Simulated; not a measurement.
Results at the PBE0-D4/def2-TZVP geometry: LUMO energy (PBE/def2-TZVPP) -0.71 eV; zero-point energy (PBE0-D4/def2-TZVP) 153.9 kJ/mol; size of the dipole moment (B3LYP/def2-TZVPP) 1.59 D.

Each molecule was computed in one conformer, which needn't be the lowest.

Which molecule gave them?
A. `CC(Cl)C=O`
B. `FC[O][GeH3]`
C. `O[CH](F)[GeH3]`
D. `[CH3][GeH]([OH])[F]`

B. The others give `O[CH](F)[GeH3]`: -0.21, 151.2, 1.71; `CC(Cl)C=O`: -2.48, 198.8, 1.85; `[CH3][GeH]([OH])[F]`: -0.29, 159.4, 1.89.

B3LYP here is the variant with VWN-RPA as its local correlation; programs differ in this.

Wall-clock times of runs on species here: PBE0-D4/def2-TZVP vibrational analysis (4 runs), 46 s to 2 min each. They ran on 4 threads of various AMD EPYC, Arm Neoverse and Intel Xeon processors. Shared hosts; development build.
